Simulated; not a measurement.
Isolated molecules relaxed with PBE0-D4/def2-TZVP; ΔE leaves out vibrations. CCSD(T)/CBS adds triple-zeta CCSD(T) − MP2 to the extrapolated MP2 energy (def2 sets, frozen cores). This one scheme is used for every species. Functionals use def2-TZVPP. Each species was taken in one conformer, which may not be the lowest.

`BS[SiH2]BC` + CH₃OH → `CBOC` + `BS[SiH3]`  (cleavage of the B–Si bond)

Question: Is it downhill or uphill in electronic energy at CCSD(T)/CBS, and by how much? (An estimate is asked.)

Answer: Computed: Downhill: ΔE = -168.0 kJ/mol.

Question: What do these levels give: r2SCAN-D4, ωB97M-V, B2PLYP, CCSD/def2-TZVPP, MP2/def2-QZVPP, HF/CBS(def2)? (Estimate.)

Answer: the program gave: r2SCAN-D4 -168.1, ωB97M-V -173.9, B2PLYP -177.8, CCSD/def2-TZVPP -172.7, MP2/def2-QZVPP -173.2, HF/CBS(def2) -186.2 kJ/mol.

Largest T1 diagnostic among the species: 0.014.

In def2-TZVPP, CCSD(T) changes the Hartree–Fock value by +13.9 kJ/mol (the triples alone add +1.2 kJ/mol) and MP2 changes it by +10.4 kJ/mol. The D4 term adds +6.8 kJ/mol with B3LYP and +4.1 kJ/mol with PBE0; it sums over pairs of atoms, weighted by their polarisabilities, and B3LYP, whose exchange is more repulsive, gets the larger term.

B3LYP here is the variant with VWN-RPA as its local correlation; programs differ in this.

Wall-clock times of runs on species here (6 to 13 atoms): PBE0-D4/def2-TZVPP single point (4 runs), 1.2 to 6.5 s each on 2 to 4 threads; CCSD(T)/def2-QZVPP single point, 87 s on 2 threads. They ran on Arm Neoverse N1 or Arm Neoverse V1 (where recorded). Some hosts were shared with other jobs. The program was a development build.
